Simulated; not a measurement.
C₆H₉Cl₃MnN₃⁻ (relaxed from a model of mer-[MnCl3(NCMe)3]-, whose bonding it doesn't keep). The state is a sextet with charge -1. Geometry PBE-D4/def2-SVP, basis def2-TZVP.

Cartesian coordinates in Å:
```
C -0.8388 2.1413 3.6836
C -0.9764 1.5189 2.3774
C 3.3588 -0.7967 -1.5024
C 3.2213 -2.2357 -1.6203
C -3.5450 -0.1540 -0.0075
C -2.3139 -0.2134 -0.7778
Cl 0.9242 -1.0380 0.7359
Cl 0.1560 2.5650 -0.8690
Cl 0.4220 -0.7573 -3.0454
Mn 0.9694 0.4296 -1.1137
N -0.7256 2.6407 4.7389
N 3.3628 0.3743 -1.3991
N -4.5274 -0.0969 0.6316
H -0.3340 0.6162 2.2845
H -0.6634 2.2055 1.5599
H -2.0301 1.2202 2.2016
H 2.4568 -2.4108 -2.4094
H 2.8065 -2.6067 -0.6596
H 4.1821 -2.7282 -1.8651
H -1.9058 0.8087 -0.9419
H -2.4626 -0.6869 -1.7679
H -1.5369 -0.7958 -0.2342
```

| run | HOMO (eV) | LUMO (eV) |
| --- | --- | --- |
| A | -3.96 | 1.64 |
| B | -6.20 | 3.64 |
| C | -2.10 | 0.22 |
| D | -2.63 | 0.66 |

Single mean-field runs in def2-TZVP are fitted with def2-universal-jkfit. In the sextet geometry the species has come apart into loosely held pieces. Another isomer (sextet) lies 0.04 eV lower at PBE0-D4/def2-TZVP; other spin states weren't run for this one.

HOMO and LUMO are taken over both spins.

Problem. The runs used PBE, PBE0, r2SCAN, ωB97M-V. Estimate which is which.

Solution. A PBE0 (25 % exact exchange); B ωB97M-V (range-separated); C PBE (0 % exact exchange); D r2SCAN (0 % exact exchange). Exact exchange lowers occupied and raises empty levels; among semilocal functionals meta-GGAs tend to open the gap a little, and such runs are hard to tell apart. The gap grows from 2.31 eV (PBE) to 9.84 eV (ωB97M-V).

Run times: 4 timed runs behind this (inputs of 22 atoms) took 4.3 to 8.1 s of wall time each, on one NVIDIA H100 GPU, with 2 threads of AMD EPYC 7R13. For example: PBE0-D4/def2-TZVP single point, 4.3 s; PBE-D4/def2-TZVP single point, 4.9 s; wB97M-V/def2-TZVP single point, 8.1 s. Each time covers all that its run computed. The hosts and some GPUs were shared, so the times are rough. The program was a development build.
